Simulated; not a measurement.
Reactions of H₄OSiTe (`O[SiH2][TeH]`).

Gas-phase electronic energies from the program, PBE0-D4/def2-TZVP geometries. CCSD(T)/CBS adds triple-zeta CCSD(T) − MP2 to the extrapolated MP2 energy (def2 sets, frozen cores). This one scheme is used for every species. Functionals use def2-TZVPP. Elements past krypton have def2 core potentials. For Ga, In, Se, Te outer-core shells are correlated without core-valence functions, which leaves a few kJ/mol of doubt a bond. Scalar relativity is left out up to krypton. One conformer a species, not always the lowest.

```tsv
reaction	ωB97M-V (eV)
`O[SiH2][TeH]` + `CCCOCF` → `CCC[TeH]` + `O[SiH2]OCF`	-0.76
`O[SiH2][TeH]` + `[SiH3][SeH]` → `O[SiH2][Se][SiH3]` + H₂Te	-0.14
`O[SiH2][TeH]` + `CCCS` → `[SiH3][TeH]` + `OCCCS`	1.84
`O[SiH2][TeH]` + `[CH3][In]([F])[SeH]` → `[CH3][In]([F])[TeH]` + `O[SiH2][SeH]`	-0.19
`O[SiH2][TeH]` + `N[SiH2][AlH2]` → `O[SiH2]N[SiH2][AlH2]` + H₂Te	-0.16
`O[SiH2][TeH]` + `PS` → `O[SiH2]PS` + H₂Te	0.40
`O[SiH2][TeH]` + `C[SiH2]B(F)F` → `O[SiH2]B(F)F` + `C[SiH2][TeH]`	0.08
`O[SiH2][TeH]` + `COC=S` → `COC(=S)[TeH]` + silanol	1.01
`O[SiH2][TeH]` + `[CH3][Ga]1[CH2][S]1` → `C[Te][SiH2]O` + `[CH2]1[S][GaH]1`	0.42
`O[SiH2][TeH]` + `CCC=O` → `CC[SiH2]O` + `O=C[TeH]`	0.68
```

(1) Give the CCSD(T)/CBS values in the same order. (Best estimate.)

Largest T1 diagnostic: 0.017, for `COC=S`.

Results:

(1) The calculation gave: -0.84, -0.12, 1.87, -0.21, -0.13, 0.42, 0.06, 0.93, 0.43, 0.68 eV.

Wall times of runs on species here (3 to 15 atoms): PBE0-D4/def2-TZVPP single point (29 runs), 0.25 to 6 s each on 2 to 4 threads, plus one NVIDIA H100 GPU for one of the runs; CCSD(T)/def2-TZVPP single point (29 runs), 0.75 s to 5 min each on 2 to 4 threads, plus one NVIDIA H100 GPU for one of the runs. They ran on various AMD EPYC, Arm Neoverse and Intel Xeon processors (where recorded). Some hosts and some GPUs were shared, and the program was a development build.
